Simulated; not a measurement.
Fractional charge and spin in the 6p shell of einsteinium: the spin-up occupation runs from 2 to 3 and the spin-down occupation from 2 to 3; the fullest corner is Es3+, [Hg] 5f(up 5, down 5) 6p(up 3, down 3). All-electron calculation, scalar-relativistic Kohn-Sham, PBE, spin-polarised, spherical densities, point nucleus. Program: a radial shooting solver on a logarithmic mesh with Libxc functionals. Energy (eV) above the fullest corner. The planes named below are the two flat planes that join the four corners, with an edge along up + down = one added electron.

down \ up,2,2.25,2.5,2.75,3
2,131.028,111.655,93.122,75.426,58.560
2.25,111.655,93.175,75.529,58.711,42.714
2.5,93.122,75.529,58.761,42.813,27.677
2.75,75.426,58.711,42.813,27.726,13.441
3,58.560,42.714,27.677,13.441,0.000

Corners above the fullest one (they belong to Es4+ and the next ion): (up 3, down 2) 58.560 eV, (up 2, down 3) 58.560 eV, (up 2, down 2) 131.03 eV. With half an added electron in each spin the energy lies 0.202 eV from the planes, and with half an added electron in spin up alone -1.672 eV. The planes are only a guide here: the flat-plane condition holds for ground states with one frontier orbital, while this shell lies below other occupied shells, so the corners above the fullest one are inner-hole states and not the ground states of those ions.

Time and hardware: 15 timed runs behind this took 0.48 to 0.51 s of wall time each (median 0.5 s), on one thread (processor not recorded).
